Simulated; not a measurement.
Geometry (Å), basis def2-TZVPD:
```xyz
3

C      0.00000     0.00000    -0.51434
O      0.00000     0.00000     0.58710
H      0.00000     0.00000    -1.61072
```

Output of a run of the program:

```
Functional definition: B97M-V
integrals: 0.02 GiB planned
409 factors; their error is unknown
mean field: 0.19 GiB planned
mean field evaluation 1: about -3079.8395 eV, gradient 8.2e1 eV
mean field evaluation 2: about -3022.2668 eV, gradient 1.7e2 eV
mean field evaluation 4: about -3090.3621 eV, gradient 8.3e0 eV
mean field evaluation 8: about -3090.4790 eV, gradient 3.1e-1 eV
mean field evaluation 16: about -3090.4791 eV, gradient 1.8e-5 eV
mean field -3090.47914721 eV, -113.5730138580 hartree, gradient 1.8e-5 eV, S^2 0.000000; 0 other end points of the search recorded, 0 dependent functions left out
the calculation of the forces begins
reference -3090.47917901 eV, -113.5730150266 hartree; 7, 7 occupied and 79, 79 virtual orbitals, 409 factors
Total energy: -3090.47917901 eV, -113.5730150266 hartree
Atom 0 at    -0.000000    -0.000000    -0.514343 Å, force    -0.000000     0.000000    -0.090198 eV/Å
Atom 1 at     0.000000     0.000000     0.587097 Å, force    -0.000000    -0.000000    -0.222701 eV/Å
Atom 2 at    -0.000000    -0.000000    -1.610724 Å, force     0.000000    -0.000000     0.312899 eV/Å
Dipole moment:     0.000000    -0.000000    -0.764311 e Å
```

**Question.** Write an input that produces this run.

**Answer.** One answer among several that fit: 
Input:
```yaml
crystal:
  periodic: [false, false, false]
  atoms:
    - {symbol: C, position_ang: [-0.00000000, -0.00000000, -0.51434260]}
    - {symbol: O, position_ang: [0.00000000, 0.00000000, 0.58709749]}
    - {symbol: H, position_ang: [-0.00000000, -0.00000000, -1.61072432]}
basis:
  gaussian:
    orbitals: def2-TZVPD
hamiltonian:
  xc: {name: B97M-V}
total_charge: 1
output: {forces: true}
```
